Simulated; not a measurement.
Values are calculated unless marked as measured or tabulated.
Cf LXI, configuration [Kr] 5s2 (not the ground configuration).

Level of theory: scalar-relativistic Kohn-Sham, LDA (Slater exchange, Perdew-Wang correlation), spin-polarised, spherical densities, point nucleus (a radial shooting solver on a logarithmic mesh with Libxc functionals).

Energy parts (eV):
part                       energy
total                  -814340.02
kinetic                1006287.14
electron-nucleus      -1951649.26
Hartree                 140972.11
exchange-correlation     -9950.02

Orbitals (lengths in bohr, moments of r in powers of bohr; r(max) is where P^2 peaks; r(90%) holds 90 % of the orbital's charge):
[
 {"orbital": "1s", "occ.": "2", "eigenvalue (eV)": "-139315.4", "r(90%)": "0.0231", "<r>": "0.01237", "r(max)": "0.007190"},
 {"orbital": "2s", "occ.": "2", "eigenvalue (eV)": "-29586.51", "r(90%)": "0.0813", "<r>": "0.05187", "r(max)": "0.04362"},
 {"orbital": "2p", "occ.": "6", "eigenvalue (eV)": "-24636.14", "r(90%)": "0.0808", "<r>": "0.04930", "r(max)": "0.03806"},
 {"orbital": "3s", "occ.": "2", "eigenvalue (eV)": "-10129.21", "r(90%)": "0.195", "<r>": "0.1326", "r(max)": "0.1233"},
 {"orbital": "3p", "occ.": "6", "eigenvalue (eV)": "-8762.037", "r(90%)": "0.205", "<r>": "0.1376", "r(max)": "0.1275"},
 {"orbital": "3d", "occ.": "10", "eigenvalue (eV)": "-7739.141", "r(90%)": "0.192", "<r>": "0.1250", "r(max)": "0.1041"},
 {"orbital": "4s", "occ.": "2", "eigenvalue (eV)": "-4786.811", "r(90%)": "0.375", "<r>": "0.2648", "r(max)": "0.2614"},
 {"orbital": "4p", "occ.": "6", "eigenvalue (eV)": "-4283.046", "r(90%)": "0.399", "<r>": "0.2797", "r(max)": "0.2772"},
 {"orbital": "5s", "occ.": "2", "eigenvalue (eV)": "-2767.289", "r(90%)": "0.624", "<r>": "0.4497", "r(max)": "0.4645"}
]

The highest occupied level is 5s at -2767.3 eV. The density falls to 0.001 e/bohr^3 at r = 0.97 bohr. Summed over all electrons, <r^2> = 1.521 bohr^2, which gives a Langevin (diamagnetic) susceptibility term of -1.2 x 10^-6 cm^3/mol.

Run time: the run behind this took 0.28 s (wall time) on one thread of Arm Neoverse N1. The host was shared, so the time is rough.
